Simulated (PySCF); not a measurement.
Isomers of C5H13PSSi, from PBE0-D3(BJ)/def2-SVP geometry optimisation, gas phase in PySCF 2.14.0. One conformer each, no zero-point energy, no frequencies.

Problem. Which isomer lies lower at this level?
A. `[SiH3:1][CH2:2][P:3]1[CH2:4][CH2:5][S:6][CH2:7][CH2:8]1` with Si1–C2–P3–C4 -73°, C2–P3–C4–C5 -164°, P3–C4–C5–S6 69°, C4–C5–S6–C7 -60°, C5–S6–C7–C8 60°: A = 2803, B = 606.9, C = 535.5 MHz, dipole 1.03 D
B. `[CH3:1][SiH2:2][P:3]1[CH2:4][CH2:5][S:6][CH2:7][CH2:8]1` with C1–Si2–P3–C4 -72°, Si2–P3–C4–C5 -162°, P3–C4–C5–S6 69°, C4–C5–S6–C7 -61°, C5–S6–C7–C8 61°: A = 2584, B = 652.4, C = 575.6 MHz, dipole 1.25 D

Solution. B. That is `C[SiH2]P1CCSCC1`, 9.9 kcal/mol below the other.

```
         SMILES                                            mapped SMILES       E (Eh)  relative (kcal/mol)  relative (kJ/mol)  dipole (D)
C[SiH2]P1CCSCC1  [CH3:1][SiH2:2][P:3]1[CH2:4][CH2:5][S:6][CH2:7][CH2:8]1  -1226.34045                  0.0                0.0        1.25
[SiH3]CP1CCSCC1  [SiH3:1][CH2:2][P:3]1[CH2:4][CH2:5][S:6][CH2:7][CH2:8]1  -1226.32470                  9.9               41.3        1.03
```

Of two timed runs behind this (PBE0-D3(BJ)/def2-SVP geometry optimisation; inputs of 21 atoms), the shorter took 67 s of wall time and the longer 1.7 min, on one thread of Arm Neoverse V1 or Intel Xeon 6975P-C. The hosts were shared, so the times are rough.
